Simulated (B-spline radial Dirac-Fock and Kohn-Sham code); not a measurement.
Kohn-Sham estimates against Dirac-Fock for the levels of Hs⁹²⁺

System: hassium as Hs⁹²⁺, configuration [Ne] 3s2 3p4 (predicted ground configuration).

The density-functional columns are spherical, spin-unpolarised Dirac-Kohn-Sham results without Breit or QED terms: −ε is minus the orbital energy of the initial state and ΔSCF the difference of two total energies. The reference in the last column comes from Dirac-Fock (average of configuration) total-energy differences with a finite nucleus, the Breit interaction including its frequency dependence, and self-energy and vacuum-polarisation corrections. All numbers are from an atomic code on a B-spline grid, in eV; a selection of levels is shown. The Kohn-Sham columns are given as differences from the reference. For the 1s level of heavy atoms much of the gap between ΔSCF and the reference is the Breit and QED part, -1308.8 eV here; for other levels the error of the functional can be larger.

```
level  LDA −ε − DF  LDA ΔSCF − DF  Dirac-Fock
    K       +230.2        +1340.4    182744.1
   L1       -205.3          +65.9     44074.4
   L2        -76.6         +272.6     43120.2
   M1        -79.2          +28.7     17405.5
 M2,3        -61.4          +42.9     15434.1
```

Values without a named source are computed, but for edge energies of neutral atoms, which are taken from tables.
